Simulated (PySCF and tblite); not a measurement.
The numbers below are computed, except where a source is named.
C₅H₇F₃, numbered as in [CH2:1]=[CH:2][CH2:3][CH2:4][C:5]([F:6])([F:7])[F:8]. Conformers came from 90 starts (ETKDG and KDG, MMFF94s, GFN2-xTB); geometries are PBE0-D3(BJ)/def2-SVP. Free energies are PBE0-D3(BJ)/def2-TZVP single points with GFN2-xTB rigid-rotor and vibrational terms (modes under about 100 cm⁻¹ blended into free rotors). Symmetry numbers and mirror images are counted. Conformers within 4 kcal/mol (GFN2-xTB free energy) were kept, 7 at most. GIAO shieldings: PBE0/pcSseg-1. Shifts are against TMS (¹H), TMS (¹³C), CFCl3 (¹⁹F) at the same level. Codes: tblite and PySCF.

Torsions listed: C1–C2–C3–C4, C2–C3–C4–C5. Of a mirror pair one member is shown.

| conformer | shape | point group | mirror pair | ΔE(DFT) | Δ(G−E) at 200 K | δ C1 (ppm) |
| --- | --- | --- | --- | --- | --- | --- |
| 1 | 2°, -178° | Cs | no | 0.00 | 0.00 | 119.6 |
| 2 | 119°, 179° | C1 | yes | 0.00 | -0.11 | 125.4 |
| 3 | -116°, -70° | C1 | yes | 0.98 | 0.02 | 124.5 |
| 4 | -125°, 68° | C1 | yes | 1.07 | 0.08 | 125.7 |
| 5 | -2°, -84° | C1 | yes | 2.05 | 0.10 | 121.7 |

Energies in kcal/mol; the thermal term leaves out symmetry numbers and mirror images.

Task: Work out the weights at 200 K and the ¹³C shift of C1 under fast exchange.

Result: RT = 0.397 kcal/mol. Each conformer gets RT ln(σ/g), with σ the rotational symmetry number and g = 2 for a mirror pair: 1: σ = 1, g = 1, G = 0.00 + 0.00 + 0.00 = 0.00, 0.39 above the lowest, exp(−ΔG/RT) = 0.377; 2: σ = 1, g = 2, G = 0.00 − 0.11 − 0.28 = -0.39, 0.00 above the lowest, exp(−ΔG/RT) = 1.000; 3: σ = 1, g = 2, G = 0.98 + 0.02 − 0.28 = 0.72, 1.11 above the lowest, exp(−ΔG/RT) = 0.061; 4: σ = 1, g = 2, G = 1.07 + 0.08 − 0.28 = 0.88, 1.26 above the lowest, exp(−ΔG/RT) = 0.042; 5: σ = 1, g = 2, G = 2.05 + 0.10 − 0.28 = 1.88, 2.27 above the lowest, exp(−ΔG/RT) = 0.003. The sum is 1.483, so the weights are 25.4, 67.4, 4.2, 2.8, 0.2 %. The averaged shift is 123.9 ppm. At 298.15 K it is 123.9 ppm. At 298.15 K the leading conformer alone gives 125.4 ppm and bare DFT energies give 122.9 ppm.

The run behind this (15 atoms in its input) took 6 min on one thread of Intel Xeon 6975P-C. The host was shared with other jobs.
